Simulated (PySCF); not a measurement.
## Spinor energies of Cm⁵⁹⁺ (curium, charge +59)

Start: [Kr] 4d1; 4d3/2 filled at m_j = +3/2. Calculated with PySCF 2.14 in an uncontracted even-tempered set (16 s from 10 bohr⁻², ratio 2.8; 14 p from 13 bohr⁻², ratio 2.8; 9 d from 13 bohr⁻², ratio 2.8; 3 f from 47 bohr⁻², ratio 3): generalised Hartree-Fock with the X2C-1e Hamiltonian and a Gaussian nucleus; one run each with spin-orbit coupling (SO) switched off, then screened by Boettger's factors.

```
spinor shell  electrons  ε, spin-free (eV)  ε, screened SO (eV)  weight of nominal j (screened SO)  rms radius, screened SO (bohr)
       1s1/2          2          -132523.6            -132416.7                              1.000                          0.0143
       2s1/2          2           -28146.6             -28110.7                              1.000                          0.0579
       2p1/2          2           -23721.1             -27250.7                              1.000                          0.0483
       2p3/2          4           -23721.1             -22503.5                              1.000                          0.0584
       3s1/2          2            -9703.0              -9689.9                              1.000                           0.147
       3p1/2          2            -8456.9              -9309.6                              1.000                           0.139
       3d3/2          4            -7445.8              -7580.1                              1.000                           0.136
       3d5/2          6            -7445.8              -7346.2                              1.000                           0.140
       4s1/2          2            -4544.5              -4539.7                              1.000                           0.306
       4p1/2          2            -4091.7              -4377.3                              1.000                           0.298
       4p3/2          4            -4091.7              -3987.5                              1.000                           0.326
       4d3/2          1            -3713.4              -3758.5                              1.000                           0.309
```

(1) Where does 3p3/2 lie, and what is the 3p spin-orbit splitting (screened SO)?

```csv
quantity,spin-free,screened SO
E (hartree),-28375.23588,-28491.84408
M_J,3/2,3/2
⟨J²⟩,4.163,3.750
⟨L²⟩,6.001,6.268
⟨S²⟩,0.750,1.017
```

Each row is a mean over spinors that exchange with the open shell spreads, by up to 18.458 eV (4p1/2).

Breit and QED terms are absent; they matter most for the inner s and p1/2 levels.

Densities and radii are taken from the X2C orbitals without a picture-change correction, which distorts them close to the nucleus.

Without spin-orbit coupling the j labels of p, d and f shells carry no meaning; the spin-free column gives the mean over the occupied spinors of each nl shell, and its ⟨J²⟩ belongs to a mixture of degenerate components.

Answers

(1) At -8150.0 eV, 1159.6 eV above 3p1/2.
